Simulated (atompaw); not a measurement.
curium (Cm) PAW (atompaw): all-electron and pseudo phase curves

atompaw 4.2.0.5 input, output lines left out:

```
Cm 96
GGA-PBE scalarrelativistic loggrid 2001 logderivrange -6 5 276
7 7 6 5 0 0
7 1 0
6 2 2
5 3 6
0 0 0
c
c
c
c
c
v
v
c
c
c
c
v
v
c
c
c
v
c
v
3
2.95 2.75 2.90 1.75
n
n
y
3.9
n
y
-0.05
n
custom polynom vanderbiltortho sinc
4 0 troulliermartins
1.50
2.95
2.95
2.95
2.95
2.95
1.70
1.70
```

The phase is arctan(r·u′/u) with u = r·R(r), unwrapped; energies in Ry, scanned from -6 to 5 Ry. A pole is an energy at which the radial function vanishes at the test radius. The pseudo phase is shifted by a multiple of π to meet the all-electron one at the reference energy, and phase errors are pseudo minus all-electron; the curves can meet again beyond the range given. Levels narrower than the energy grid can be missing from the lists of poles.

| channel | radius (bohr) | reference energy (Ry) | poles, all-electron | poles, pseudo | unbroken range about the reference energy with phases within 0.05 rad | phase error 1 Ry above the reference energy (rad) |
| --- | --- | --- | --- | --- | --- | --- |
| s | 2.96 | -0.36 | -4.33, 2.08 | -4.33, 0.86, 3.65 | below 0.2 | -0.113 |
| p | 2.96 | -0.09 | -1.92, 3.96 | -1.92, 3.89 | the whole range | +0.001 |
| d | 2.96 | -0.21 | 0.66 | 0.66 | the whole range | +0.000 |
| f | 2.96 | -0.78 | -0.73, 3.73 | -0.73, 3.83 | the whole range | +0.000 |

Phases in the p channel:

| E (Ry) | all-electron | pseudo |
| --- | --- | --- |
| -6.00 | 1.421 | 1.421 |
| -5.76 | 1.417 | 1.417 |
| -5.52 | 1.413 | 1.413 |
| -5.28 | 1.409 | 1.409 |
| -5.04 | 1.403 | 1.404 |
| -4.80 | 1.398 | 1.398 |
| -4.56 | 1.391 | 1.392 |
| -4.32 | 1.384 | 1.385 |
| -4.08 | 1.376 | 1.376 |
| -3.84 | 1.366 | 1.366 |
| -3.60 | 1.354 | 1.354 |
| -3.36 | 1.338 | 1.339 |
| -3.12 | 1.317 | 1.317 |
| -2.88 | 1.284 | 1.284 |
| -2.64 | 1.222 | 1.222 |
| -2.40 | 1.029 | 1.029 |
| -2.16 | -0.864 | -0.864 |
| -1.92 | -1.570 | -1.570 |
| -1.68 | -1.684 | -1.684 |
| -1.44 | -1.738 | -1.738 |
| -1.20 | -1.776 | -1.776 |
| -0.96 | -1.812 | -1.812 |
| -0.72 | -1.848 | -1.848 |
| -0.48 | -1.891 | -1.891 |
| -0.24 | -1.944 | -1.944 |
| 0.00 | -2.016 | -2.016 |
| 0.24 | -2.122 | -2.122 |
| 0.48 | -2.292 | -2.292 |
| 0.72 | -2.589 | -2.588 |
| 0.96 | -3.090 | -3.089 |
| 1.20 | -3.662 | -3.661 |
| 1.44 | -4.048 | -4.048 |
| 1.68 | -4.265 | -4.265 |
| 1.92 | -4.394 | -4.394 |
| 2.16 | -4.478 | -4.479 |
| 2.40 | -4.537 | -4.537 |
| 2.64 | -4.580 | -4.582 |
| 2.88 | -4.614 | -4.616 |
| 3.12 | -4.642 | -4.644 |
| 3.36 | -4.665 | -4.668 |
| 3.60 | -4.686 | -4.689 |
| 3.84 | -4.704 | -4.709 |
| 4.08 | -4.720 | -4.727 |
| 4.32 | -4.736 | -4.745 |
| 4.56 | -4.751 | -4.763 |
| 4.80 | -4.766 | -4.782 |

Time and hardware: the atompaw run behind this took 16 s (wall time) on one thread (processor not recorded).
